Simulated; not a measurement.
Reactions of C2H8AsN, SMILES `CNC[AsH2]`.

Calculated with an electronic-structure code (gas phase, PBE0-D4/def2-TZVP geometries, no zero-point term in ΔE). CBS: MP2 limit from def2 TZ/QZ plus the TZ coupled-cluster correction, frozen cores. This one scheme is used for every species, atoms too. No spin–orbit coupling; open shells (•) take unrestricted orbitals. Spin–orbit coupling would lower the free atoms: a little for C. For As, Ga, Se outer-core shells are correlated without core-valence functions, so the limit isn't a true one: a few kJ/mol of doubt a bond, and 10 to 20 or more in all where bonds break to atoms. Scalar relativity is left out up to krypton. One conformer a species, not always the lowest.

```csv
reaction,HF/CBS(def2) (kJ/mol),CCSD/CBS(def2) (kJ/mol),CCSD(T)/CBS(def2) (kJ/mol)
`CNC[AsH2]` + H₂O → `O[AsH2]` + `CNC`,-16,8,10
`CNC[AsH2]` + `C[SiH2]C` → `C[SiH2]C[AsH2]` + `CNC`,-1,-1,0
`CNC[AsH2]` + `C=N` → `C=NCNC` + `[AsH3]`,-5,2,2
`CNC[AsH2]` + H₂O → `OC[AsH2]` + CH₃NH₂,24,39,40
`CNC[AsH2]` → `CC[AsH]N`,-74,-77,-77
`CNC[AsH2]` + `[GaH3]` → `[GaH2][AsH2]` + `CNC`,-102,-100,-99
`CNC[AsH2]` + `C[SiH3]` → `[SiH3]CC[AsH2]` + CH₃NH₂,-11,-17,-17
`CNC[AsH2]` + `NC[SiH3]` → `NC([SiH3])[AsH2]` + `CNC`,1,-5,-6
`CNC[AsH2]` + `C[SeH]` → `C[Se][AsH2]` + `CNC`,-73,-65,-65
`CNC[AsH2]` → As• + 2 C• + 8 H• + N•,2853,4000,4057
```

Largest T1 diagnostic: 0.013, for `[GaH3]`.

Wall-clock times of runs on species here (3 to 13 atoms): PBE0-D4/def2-TZVP relaxation (20 runs), 0.8 to 48 s each; PBE0-D4/def2-TZVP vibrational analysis (14 runs), 0.8 s to 1.7 min each. They ran on 2 to 4 threads of various AMD EPYC, Arm Neoverse and Intel Xeon processors (where recorded). Some hosts were shared, so the times are rough. The program was a development build.
